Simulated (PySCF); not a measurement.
Intended: CuF, charge +1, doublet, at a GFN2-xTB geometry (such geometries of metal compounds can be far from the true shape) (the multiplicity is a formal guess), MN15/6-31G** in PySCF.

Here is a job for PySCF.
```python
from pyscf import gto, scf, dft

mol = gto.M(
    atom='''
Cu   -0.00000000   -0.00000000   -0.40706850
F     0.00000000    0.00000000    1.31166518
''',
    basis='6-31**',
    charge=1,
    spin=1,
    verbose=4,
)

mf = dft.UKS(mol)
mf.xc = 'mn15'
mf.kernel()
```

What the program printed (banner, timings and long lists left out):

```
Traceback (most recent call last):
  File "input.py", line 3, in <module>
  File "site-packages/pyscf/gto/mole.py", line 119, in M
  File "site-packages/pyscf/gto/mole.py", line 2563, in build
  File "site-packages/pyscf/gto/mole.py", line 458, in format_basis
  File "site-packages/pyscf/gto/mole.py", line 493, in converter
  File "site-packages/pyscf/gto/mole.py", line 486, in load
  File "site-packages/pyscf/gto/basis/__init__.py", line 678, in load
  File "site-packages/pyscf/gto/basis/__init__.py", line 505, in _parse_pople_basis
KeyError: '631**'
```

Problem. Diagnose this run.

Solution. The basis name is misspelt as 6-31**. The program stops before any SCF cycle: `KeyError: '631**'`. Mend: type 6-31G**.
```diff
 ''',
-    basis='6-31**',
+    basis='6-31g**',
     charge=1,
```
The mended run converges to -1739.82953 Eh.
